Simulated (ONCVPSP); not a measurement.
# Building the ONCV potential for Pu (Z = 94) (PBEsol, scalar-relativistic).

```
Element                 : plutonium
Generator               : ONCVPSP 4.0.1
Type                    : optimised norm-conserving Vanderbilt (ONCV)
Functional              : PBEsol
Relativity              : scalar-relativistic
Frozen core             : [Xe] 4f14
Valence charge          : 26
Reference configuration : 5d10 5f6 6s2 6p6 7s1.75 7p0.25
Partial waves           : 6s+7s: rc 2.30 bohr, ncon 4, nbas 9, qcut 5.7 1/bohr, 2 projectors; 6p+7p: rc 3.00 bohr, ncon 4, nbas 8, qcut 5.1 1/bohr, 2 projectors; 5d: rc 1.10 bohr, ncon 4, nbas 7, qcut 16.5 1/bohr, 1 projector; 5f: rc 1.55 bohr, ncon 5, nbas 10, qcut 12.1 1/bohr, 2 projectors, debl 3.9 Ha
Local potential         : polynomial inside 0.85 bohr (lpopt 5, dvloc0 0 Ha)
Core correction         : polynomial model core, fcfact 0.35
```

All-electron outer shells of the reference configuration (PBEsol, scalar-relativistic, ld1.x):

| shell | level (eV) | outermost node (bohr) | outermost maximum (bohr) |
| --- | --- | --- | --- |
| 5p | -223.31 | 0.39 | 0.67 |
| 5d | -106.32 | 0.41 | 0.76 |
| 6s | -49.49 | 0.75 | 1.29 |
| 6p | -22.82 | 0.85 | 1.56 |
| 7s | -4.14 | 1.69 | 3.47 |
| 5f | -2.39 | 0.42 | 0.99 |
| 7p | -1.14 | 2.18 | 5.11 |

Results:

```json
{
  "Cutoffs needed": "77 Ha and 96 Ha (the cutoffs (Ha) at which the residual kinetic energy of the hardest occupied pseudo-wave falls to 1 and 0.1 mHa per electron)",
  "Ghost test": "ghosts flagged at negative energy: s at -613.0 eV, p at -301.2 eV; GHOST(+) flagged for s at 56.0 eV; a true bound ghost makes a file unfit for plane-wave use",
  "Largest excitation error": "-12 meV (all-electron minus pseudo) for 5d10 5f6 6s2 6p6 7s0 7p0, out of 4 test configurations",
  "rms error of d²Exc/dni dnj": "3.02 mHa without and 1.09 mHa with the model core"
}
```

Generation and tests took about 8.3 s on one core of a shared server CPU.
